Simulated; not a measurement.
Te XLVIII, 5 electrons, occupied as [He] 2p1 3p2 (not the ground configuration).

All-electron calculation, scalar-relativistic Kohn-Sham, LDA (Slater exchange, Perdew-Wang correlation), spin-unpolarised, spherical densities, point nucleus. Program: a radial shooting solver on a logarithmic mesh with Libxc functionals.

Energy parts (hartree):
total: -3361.32128
kinetic: 3597.42637
electron-nucleus: -7056.36656
Hartree: 136.87042
exchange-correlation: -39.25152

Orbitals (lengths in bohr, moments of r in powers of bohr; <r^-3> diverges for s and p1/2):
orbital	occ.	eigenvalue (hartree)	<r^-3>
1s	2	-1332.909	-
2s	0	-319.1408	-
2p	1	-306.3755	6274
3p	2	-132.5935	1836
3d	0	-129.4775	305.7
4p	0	-73.10947	762.9
4f	0	-71.11876	43.16

The highest occupied level is 3p at -3608.1 eV. The configuration is held as typed, so some empty levels lie below it. The density falls to 0.001 e/bohr^3 at r = 0.68 bohr. Summed over all electrons, <r^2> = 0.1557 bohr^2, which gives a Langevin (diamagnetic) susceptibility term of -0.123 x 10^-6 cm^3/mol.

Timing: the calculation behind this needed 0.04 s (wall time) on one thread (processor not recorded).
